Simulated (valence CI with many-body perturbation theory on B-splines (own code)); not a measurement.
# Mc LI: magnetic and hyperfine properties of the levels

Calculated by valence CI with perturbative core correlation (CI+MBPT): five valence electrons over a frozen Dirac-Fock core [Kr] 4d10 4f14, radial functions for each j: 11 s, 11 p, 10 d, 8 f, 5 g, 2 h, with the one-electron correlation potential Σ1, the two-electron term Σ2, the three-electron term Σ3, Breit, model QED; selected CI, second order for the rest, scaled by the run's own slope (own B-spline code, finite nucleus).

The last digits are not significant, and no measured levels were compared; by estimate large intervals hold to a few tenths of a per cent, small ones and those within an open d or f shell to about a per cent. The list stops below the first excitations out of the core. The start configuration was taken from a lighter ion of the sequence.

A/g_I is the dipole constant over the nuclear g factor μ/I (μ in nuclear magnetons, uniformly magnetised nucleus), B/Q the quadrupole constant per barn. Both hold the static response of the core; the bare values leave it out. Large factors of s and p1/2 electrons are usually good to 5 to 10 %; those of open d and f shells near neutrality can be off by tens of per cent, and small factors of p3/2, d and f electrons come from cancelling terms and can be off by a factor of two or in sign, in half-filled shells by more. B is blank for J = 1/2, where it vanishes, and for nearly pure S terms. Energies count from the lowest level.

Levels are named by their leading jj configuration (3d3/2^4 stands for four electrons in 3d with j = 3/2), which in mixed levels can hold well under half, so a name can repeat and another be missing.

| Level | E (eV) | g | A/g_I (MHz) | A/g_I bare | B/Q (MHz/b) | B/Q bare |
| --- | --- | --- | --- | --- | --- | --- |
| (5s^2 5p1/2^2 5p3/2) J=3/2 | 0.00 | 1.336 | 86800 | 80900 | 229000 | 220000 |
| (5s^2 5p1/2^2 5d3/2) J=3/2 | 180.03 | 0.790 | 49200 | 46000 | 44300 | 40400 |
| (5s^2 5p1/2^2 5d5/2) J=5/2 | 239.14 | 1.198 | 15000 | 14200 | 29500 | 25500 |
| (5s^2 5p1/2 5p3/2^2) J=3/2 | 317.46 | 1.462 | -591000 | -576000 | 13000 | 12600 |
| (5s^2 5p1/2 5p3/2^2) J=5/2 | 321.86 | 1.194 | 765000 | 738000 | 657 | 698 |
| (5s^2 5p1/2 5p3/2^2) J=1/2 | 328.36 | 0.657 | 3480000 | 3370000 |  |  |

The run behind this took 61 s on one thread of AMD EPYC 9R45 (Zen 5). The host was shared, so the time is rough.
